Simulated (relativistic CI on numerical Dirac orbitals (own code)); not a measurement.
## Electric-dipole transitions in Bk⁷⁷⁺

Calculated at this level of theory: Dirac-Coulomb-Breit CI, separate exchange-only KLI orbitals for each configuration, model QED, unscaled Slater integrals (own radial code, finite nucleus).

Configurations in the expansion (outside the closed core [Ne]): 3s²3p⁶3d², 3s²3p⁵3d³, 3s3p⁶3d³, 3s²3p⁶3d4s, 3s²3p⁶3d4p, 3s²3p⁶3d4d, 3s²3p⁵3d²4s, 3s²3p⁶3d4f, 3s²3p⁵3d²4p, 3s²3p⁶4s², 3s²3p⁵3d²4d, 3p⁶3d⁴, 3p⁵3d⁵, 3p⁵3d⁴4s. Double excitations out of closed p, d and f shells are left out; levels of such configurations are missing from the list, as are those of other unlisted configurations, and high levels can miss mixing partners. These lack a partner that the ground configuration has and come out too high: 3s²3p⁵3d²4p, 3s²3p⁵3d²4d.

```
λ vac (Å)                Lower                   Upper   A (s⁻¹)  log gf  S velocity/length
   2.9107    3s²3p⁶3d² ³P0 [2]  3s²3p⁵3d²4s ³P°1 [176]  1.17e+14   -0.35               0.96
   2.9112    3s²3p⁶3d² ³F2 [1]  3s²3p⁵3d²4s ³G°3 [172]  1.25e+14    0.05               0.96
   2.9117    3s²3p⁶3d² ³F3 [3]  3s²3p⁵3d²4s ³F°3 [200]  7.62e+13   -0.17               0.96
   2.9129    3s²3p⁶3d² ³F2 [1]  3s²3p⁵3d²4s ³F°2 [171]  1.09e+14   -0.16               0.96
   2.9143    3s²3p⁶3d² ³F3 [3]  3s²3p⁵3d²4s ³G°4 [199]  9.96e+13    0.06               0.96
   2.9146    3s²3p⁶3d² ³F2 [1]  3s²3p⁵3d²4s ³D°1 [169]  1.01e+14   -0.41               0.96
   6.9617    3s²3p⁶3d² ³F2 [1]     3s²3p⁵3d³ ³D°1 [83]  4.83e+13    0.02               0.88
   6.9868    3s²3p⁶3d² ³F3 [3]     3s²3p⁵3d³ ¹G°4 [92]  1.10e+13   -0.14               0.90
   7.0104    3s²3p⁶3d² ³F3 [3]     3s²3p⁵3d³ ³F°3 [91]  1.91e+13   -0.01               0.89
   7.0189    3s²3p⁶3d² ³P2 [4]     3s²3p⁵3d³ ³S°1 [93]  4.15e+13   -0.04               0.88
   7.0199    3s²3p⁶3d² ¹G4 [5]     3s²3p⁵3d³ ¹F°3 [95]  3.72e+13    0.28               0.88
   7.0444    3s²3p⁶3d² ³P1 [6]     3s²3p⁵3d³ ³D°2 [94]  2.95e+13    0.04               0.89
   7.0473    3s²3p⁶3d² ³F3 [3]     3s²3p⁵3d³ ³D°2 [90]  3.66e+13    0.13               0.88
   7.0565   3s²3p⁶3d² ¹D2 [12]    3s²3p⁵3d³ ¹D°2 [114]  3.09e+13    0.06               0.89
   7.0642    3s²3p⁶3d² ¹G4 [5]     3s²3p⁵3d³ ¹G°4 [92]  4.29e+13    0.46               0.89
   7.0702    3s²3p⁶3d² ³P2 [4]     3s²3p⁵3d³ ³F°3 [91]  2.12e+13    0.05               0.89
   7.0703   3s²3p⁶3d² ¹D2 [12]    3s²3p⁵3d³ ³D°3 [113]  2.15e+13    0.05               0.90
   7.0724   3s²3p⁶3d² ³F4 [11]    3s²3p⁵3d³ ³D°3 [111]  2.46e+13    0.11               0.88
   7.0940   3s²3p⁶3d² ³F4 [11]    3s²3p⁵3d³ ³G°5 [110]  3.20e+13    0.42               0.90
   7.0946   3s²3p⁶3d² ³F4 [11]    3s²3p⁵3d³ ³F°4 [109]  3.25e+13    0.34               0.89
   7.1059    3s²3p⁶3d² ³P0 [2]     3s²3p⁵3d³ ³D°1 [83]  1.82e+13   -0.38               0.88
   7.1773    3s²3p⁶3d² ³F2 [1]     3s²3p⁵3d³ ³F°2 [82]  2.69e+13    0.02               0.89
   7.2427    3s²3p⁶3d² ³F3 [3]     3s²3p⁵3d³ ³H°4 [88]  7.33e+12   -0.28               0.90
   7.3234    3s²3p⁶3d² ¹G4 [5]     3s²3p⁵3d³ ³I°5 [89]  7.93e+12   -0.15               0.90
   7.4061  3s²3p⁵3d³ ³I°7 [40]      3s3p⁶3d³ ³H6 [138]  3.35e+13    0.55               0.95
   7.4065  3s²3p⁵3d³ ³H°6 [18]      3s3p⁶3d³ ³G5 [119]  3.43e+13    0.49               0.95
   7.4109  3s²3p⁵3d³ ⁵F°3 [14]      3s3p⁶3d³ ⁵F2 [116]  2.33e+13   -0.02               0.95
   7.4360  3s²3p⁵3d³ ³F°4 [29]      3s3p⁶3d³ ³D3 [126]  3.20e+13    0.27               0.96
   7.4362  3s²3p⁵3d³ ³G°5 [20]      3s3p⁶3d³ ³G4 [118]  2.68e+13    0.30               0.95
   7.4370  3s²3p⁵3d³ ³F°3 [10]       3s3p⁶3d³ ³D2 [97]  3.99e+13    0.22               0.96
   7.4401  3s²3p⁵3d³ ⁵G°6 [38]      3s3p⁶3d³ ⁵F5 [135]  3.18e+13    0.46               0.96
   7.4485  3s²3p⁵3d³ ⁵G°5 [37]      3s3p⁶3d³ ⁵F4 [134]  3.22e+13    0.38               0.96
   7.4495  3s²3p⁵3d³ ⁵G°4 [15]      3s3p⁶3d³ ⁵F3 [115]  3.05e+13    0.25               0.96
   16.883    3s²3p⁶3d² ³F3 [3]     3s²3p⁵3d³ ³F°3 [62]  2.70e+12   -0.09               0.78
   16.945    3s²3p⁶3d² ¹G4 [5]     3s²3p⁵3d³ ¹F°3 [67]  4.46e+12    0.13               0.75
   16.951   3s²3p⁶3d² ³F4 [11]     3s²3p⁵3d³ ³D°3 [79]  4.67e+12    0.15               0.76
   17.001    3s²3p⁶3d² ³P2 [4]     3s²3p⁵3d³ ³D°2 [66]  3.28e+12   -0.15               0.78
   17.046    3s²3p⁶3d² ³F3 [3]     3s²3p⁵3d³ ³D°2 [60]  3.50e+12   -0.12               0.76
   17.090    3s²3p⁶3d² ³P0 [2]     3s²3p⁵3d³ ³D°1 [35]  4.15e+12   -0.26               0.78
   17.136    3s²3p⁶3d² ³F2 [1]     3s²3p⁵3d³ ³F°2 [33]  3.79e+12   -0.08               0.77
   17.197    3s²3p⁶3d² ¹G4 [5]     3s²3p⁵3d³ ¹G°4 [65]  4.50e+12    0.25               0.77
   17.217    3s²3p⁶3d² ³F2 [1]     3s²3p⁵3d³ ³D°1 [32]  3.77e+12   -0.30               0.75
   17.217    3s²3p⁶3d² ³F2 [1]     3s²3p⁵3d³ ³G°3 [31]  3.50e+12    0.04               0.79
   17.407   3s²3p⁶3d² ³F4 [11]     3s²3p⁵3d³ ³F°4 [77]  3.94e+12    0.21               0.76
   17.788    3s²3p⁶3d² ¹G4 [5]     3s²3p⁵3d³ ¹H°5 [58]  1.54e+12   -0.09               0.79
```

Terms are leading LS components. Brackets give the number of a level in order of energy, since labels repeat. The list gives strong lines, with weight on those to low levels, among the lowest 200 of 1552 levels, so that lines to higher ones, which can be the strongest, are missing. Levels whose partners in the same complex of configurations lie outside the list can be far off, and so can their lines. Rates are taken at the computed energies, electric ones in the length gauge. A velocity-to-length ratio far from 1 marks an uncertain rate.

At this charge energies of transitions that change n are usually good to better than 1 %, and those within a shell (Δn = 0) to a few per cent.

LS names give the leading component of a level, which can be under half, so a name can repeat, a term be missing and a line seem to break the LS rules.

Time and hardware: the run behind this took 2 s on one thread of Intel Xeon Platinum 8259CL (Skylake/Cascade Lake). The host was shared with other jobs.
